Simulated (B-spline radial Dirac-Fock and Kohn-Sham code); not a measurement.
EELS cross sections of the Re N4 edge

System: atomic rhenium in the configuration [Xe] 4f14 5d5 6s2. Calculated with a radial atomic solver, using the first Born approximation with generalised oscillator strengths from a Dirac-Hartree-Slater potential (longitudinal and transverse terms; continuum final states only, so no white lines or fine structure). The edge is taken at 273.9 eV (tabulated value).

Edge shape dσ/dE in barn per eV:

| E − edge (eV) | 300 kV, 10 mrad | 300 kV, 50 mrad | 300 kV, 100 mrad |
| --- | --- | --- | --- |
| 1 | 16.9 | 22.7 | 22.8 |
| 3 | 16.1 | 22.4 | 22.5 |
| 6 | 15.3 | 22.2 | 22.3 |
| 10 | 14.6 | 22.1 | 22.3 |
| 15 | 14.0 | 22.3 | 22.5 |
| 20 | 13.3 | 22.2 | 22.3 |
| 30 | 11.8 | 20.8 | 20.9 |
| 40 | 10.5 | 19.2 | 19.3 |
| 50 | 9.59 | 17.9 | 18.1 |
| 65 | 8.89 | 16.6 | 16.8 |
| 80 | 8.73 | 16.1 | 16.3 |
| 100 | 8.96 | 16.1 | 16.3 |
| 125 | 9.45 | 16.6 | 16.8 |
| 150 | 9.80 | 17.2 | 17.3 |
| 200 | 9.84 | 17.6 | 17.8 |
| 250 | 9.22 | 17.0 | 17.2 |
| 300 | 8.27 | 15.8 | 16.0 |

For the first setting the maximum lies 1 eV above the edge. The intensity 300 eV above the edge is 49 % of the maximum.
